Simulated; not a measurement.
The flerovium ion Fl0.125+, 113.875 electrons, occupied as [Rn] 5f14 6d(up 5, down 4.875) 7s2 7p2 (fractional occupations, a model configuration).

Calculated with a radial shooting solver on a logarithmic mesh with Libxc functionals: scalar-relativistic Kohn-Sham, r2SCAN, spin-polarised, spherical densities, finite nucleus; open shells are filled with parallel spins first (spin-orbit coupling, left out, can overturn this in heavy ions); meta-GGA in the generalised Kohn-Sham scheme; Fermi nuclear charge, rms radius 6.1 fm (estimated from 0.836 A^(1/3) + 0.57 fm).

Energy parts (Ry):
total: -98474.4605
kinetic: 132488.9107
electron-nucleus: -264352.2565
Hartree: 34799.9927
exchange-correlation: -1411.1074

Orbitals (lengths in bohr, moments of r in powers of bohr; r(90%) holds 90 % of the orbital's charge):
| orbital | occ. | eigenvalue (Ry) | <r^4> | r(90%) | <r> |
|---|---|---|---|---|---|
| 1s up | 1 | -14848.78 | 5.537e-08 | 0.0181 | 0.009467 |
| 1s down | 1 | -14848.78 | 5.537e-08 | 0.0181 | 0.009467 |
| 2s up | 1 | -3054.034 | 6.644e-06 | 0.0631 | 0.03978 |
| 2s down | 1 | -3054.033 | 6.644e-06 | 0.0631 | 0.03978 |
| 2p up | 3 | -2263.305 | 8.425e-06 | 0.0669 | 0.04059 |
| 2p down | 3 | -2263.304 | 8.425e-06 | 0.0669 | 0.04059 |
| 3s up | 1 | -823.9032 | 0.0002377 | 0.154 | 0.1041 |
| 3s down | 1 | -823.9026 | 0.0002377 | 0.154 | 0.1041 |
| 3p up | 3 | -613.1250 | 0.0003653 | 0.172 | 0.1145 |
| 3p down | 3 | -613.1244 | 0.0003653 | 0.172 | 0.1145 |
| 3d up | 5 | -489.6971 | 0.0002979 | 0.164 | 0.1060 |
| 3d down | 5 | -489.6964 | 0.0002979 | 0.164 | 0.1060 |
| 4s up | 1 | -238.4083 | 0.004419 | 0.317 | 0.2221 |
| 4s down | 1 | -238.4071 | 0.004419 | 0.317 | 0.2221 |
| 4p up | 3 | -170.1728 | 0.007363 | 0.361 | 0.2507 |
| 4p down | 3 | -170.1719 | 0.007363 | 0.361 | 0.2507 |
| 4d up | 5 | -123.0622 | 0.009006 | 0.381 | 0.2593 |
| 4d down | 5 | -123.0611 | 0.009005 | 0.381 | 0.2593 |
| 4f up | 7 | -80.05628 | 0.008111 | 0.373 | 0.2458 |
| 4f down | 7 | -80.05514 | 0.008111 | 0.373 | 0.2458 |
| 5s up | 1 | -63.20866 | 0.06384 | 0.616 | 0.4385 |
| 5s down | 1 | -63.20522 | 0.06384 | 0.616 | 0.4385 |
| 5p up | 3 | -40.57058 | 0.1180 | 0.719 | 0.5088 |
| 5p down | 3 | -40.56801 | 0.1180 | 0.719 | 0.5088 |
| 5d up | 5 | -23.25827 | 0.1996 | 0.822 | 0.5720 |
| 5d down | 5 | -23.25557 | 0.1995 | 0.822 | 0.5719 |
| 6s up | 1 | -12.19128 | 1.068 | 1.24 | 0.8859 |
| 6s down | 1 | -12.18269 | 1.070 | 1.25 | 0.8860 |
| 5f up | 7 | -7.44124 | 0.4511 | 1.01 | 0.6724 |
| 5f down | 7 | -7.43715 | 0.4508 | 1.01 | 0.6723 |
| 6p up | 3 | -5.92215 | 2.729 | 1.58 | 1.108 |
| 6p down | 3 | -5.91572 | 2.722 | 1.58 | 1.108 |
| 6d up | 5 | -1.39482 | 12.96 | 2.31 | 1.548 |
| 6d down | 4.875 | -1.37389 | 11.70 | 2.27 | 1.527 |
| 7s up | 1 | -1.28371 | 45.46 | 3.20 | 2.192 |
| 7s down | 1 | -1.20385 | 38.46 | 3.06 | 2.120 |
| 7p up | 2 | -0.34626 | 294.3 | 5.12 | 3.413 |

The highest occupied level is 7p up at -4.711 eV. Summed over all electrons, <r^2> = 89.80 bohr^2, which gives a Langevin (diamagnetic) susceptibility term of -71.1 x 10^-6 cm^3/mol. The spin density at the nucleus is -244.1 e/bohr^3 (1s -4.2, 2s 1.6, 3s 2.3, 4s 1.7, 5s 1.6, 6s -3.0, 7s -244.2).

The calculation behind this took 0.32 s of wall time on one thread (processor not recorded).
